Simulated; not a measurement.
Values are calculated unless marked as measured or tabulated.
Species: Bi. Configuration: [Xe] 4f14 5d10 6s1 6p3 6d1 (not the ground configuration). Code: a radial shooting solver on a logarithmic mesh with Libxc functionals. Model: scalar-relativistic Kohn-Sham, OLYP, spin-polarised, spherical densities, finite nucleus; open shells are filled with parallel spins first (spin-orbit coupling, left out, can overturn this in heavy ions); Fermi nuclear charge, rms radius 5.5211 fm.

Unscreened Slater integrals over Kohn-Sham orbitals (hartree). They are taken over the spin-up orbitals.

integral       value
F0(6d,6d)    0.11218
F2(6d,6d)   0.051614
F4(6d,6d)   0.032144
F0(6d,6p)    0.15403
F2(6d,6p)   0.044880
G1(6d,6p)   0.036164
G3(6d,6p)   0.022216
F0(6d,6s)    0.15700
G2(6d,6s)   0.012998
F0(6d,5d)    0.16036
F2(6d,5d)   0.016364
F4(6d,5d)  0.0055471
G0(6d,5d)  0.0028241
G2(6d,5d)  0.0034536
G4(6d,5d)  0.0028021
F0(6p,6p)    0.33247
F2(6p,6p)    0.18120
F0(6p,6s)    0.36883
G1(6p,6s)    0.22695
F0(6p,5d)    0.40985
F2(6p,5d)    0.12742
G1(6p,5d)   0.048863
G3(6p,5d)   0.041431
F0(6s,6s)    0.42661
F0(6s,5d)    0.50545
G2(6s,5d)    0.10398
F0(5d,5d)    0.73363
F2(5d,5d)    0.38345
F4(5d,5d)    0.25628

Derived for the open shells (J is the average intra-shell exchange parameter used in DFT+U). 6p: J = F2/5 = 0.03624 hartree. 6d: Racah B = F2/49 - 5 F4/441 = 0.0006889 hartree, C = 35 F4/441 = 0.002551 hartree, C/B = 3.70, F4/F2 = 0.623, J = (F2 + F4)/14 = 0.005983 hartree.

The run behind this took 0.42 s (wall time) on one thread (processor not recorded).
